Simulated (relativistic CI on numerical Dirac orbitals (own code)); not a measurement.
Radial Dirac CI calculation of Cn⁶⁷⁺: levels, rates and radial parameters.

Command:

```sh
python run_levels.py task.json out
```

Input:

```
atom Cn  Z=112  charge=67  electrons=45
nucleus A=285  rms_radius_fm=6.0716
hamiltonian dirac-coulomb  breit=on  qed=on  c_scale=1
orbitals kli  potential=per-configuration
slater_scale 1
correlation none
mixing on
configurations
  [Kr] 4d9
  [Kr] 4d8 4f
  [Kr] 4d7 4f2
  [Ar] 3d10 4s2 4p5 4d10
  [Ar] 3d10 4s2 4p5 4d9 4f
  [Ar] 3d10 4s 4p6 4d10
  [Ar] 3d10 4s2 4p4 4d9 4f2
  [Ar] 3d10 4s 4p6 4d9 4f
  [Ar] 3d10 4s2 4p5 4d8 4f2
  [Kr] 4d8 5s
  [Kr] 4d7 4f 5s
  [Ar] 3d10 4s2 4p4 4d10 4f
  [Kr] 4d7 4f 5p
  [Kr] 4d8 5p
  [Ar] 3d10 4p6 4d9 4f2
  [Ar] 3d10 4s 4p6 4d8 4f2
  [Ar] 3d10 4s2 4p5 4d8 4f 5s
  [Kr] 4d7 5s2
  [Kr] 4d8 5d
  [Ar] 3d10 4s2 4p5 4d9 5s
  [Ar] 3d10 4s 4p5 4d10 4f
  [Ar] 3d10 4s2 4p4 4d10 5s
  [Ar] 3d10 4s2 4p5 4d8 4f 5p
  [Kr] 4d8 5f
  [Kr] 4d7 5s 5p
  [Ar] 3d10 4s2 4p4 4d10 5p
  [Kr] 4d8 5g
  [Ar] 3d10 4s2 4p5 4d9 5p
  [Ar] 3d10 4s 4p5 4d9 4f2
  [Ar] 3d10 4s2 4p4 4d9 4f 5s
  [Ar] 3d10 4s 4p6 4d8 4f 5s
  [Ar] 3d10 4s2 4p5 4d8 5s2
  [Kr] 4d7 5p2
  [Kr] 4d8 6s
  [Ar] 3d10 4p6 4d10 4f
  [Ar] 3d10 4s 4p5 4d10 5s
  [Ar] 3d10 4s2 4p4 4d9 4f 5p
  [Ar] 3d10 4s2 4p5 4d9 5d
  [Ar] 3d10 4s 4p6 4d8 4f 5p
  [Ar] 3d10 4s2 4p5 4d8 5s 5p
end
```

Hardware: one thread of Neoverse-V2, on a shared host. Rates were computed among at most 200 levels.

How large is the problem, and how long does it take?

17942 determinants at the lowest M give 17942 levels; 283 SCF iterations in all; about 44 s of CPU and 1.1 GiB at the peak.
